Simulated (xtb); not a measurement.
Cl4SW, triplet, at a GFN2-xTB geometry (such geometries of metal compounds can be far from the true shape) (the triplet is an excited state: W(VI) is d0, so the ground state should be a closed-shell singlet; the electronic temperature of 3000 K also leaves fractional occupations).

xtb was given this input:
```
$ xtb mol.xyz --gfn 1 --uhf 2 --etemp 3000 --json

# file mol.xyz
6

W      0.00037218    -0.00016050     0.00039474
S      1.59769516    -0.68898674     1.69456177
Cl    -1.52008681     0.65551908    -1.61224811
Cl     0.33502183     2.12108283     0.55724884
Cl     1.25839237    -0.94869325    -1.56146984
Cl    -1.57866055    -1.17875192     1.01986914
```

### Question
What does this run give for the dipole moment, partial charges in atom order?

### Answer

```json
{
  "dipole_moment": "0.83 D",
  "partial_charges_in_atom_order": "W1 1.08, S2 -0.21, Cl3 -0.31, Cl4 -0.19, Cl5 -0.19, Cl6 -0.19"
}
```
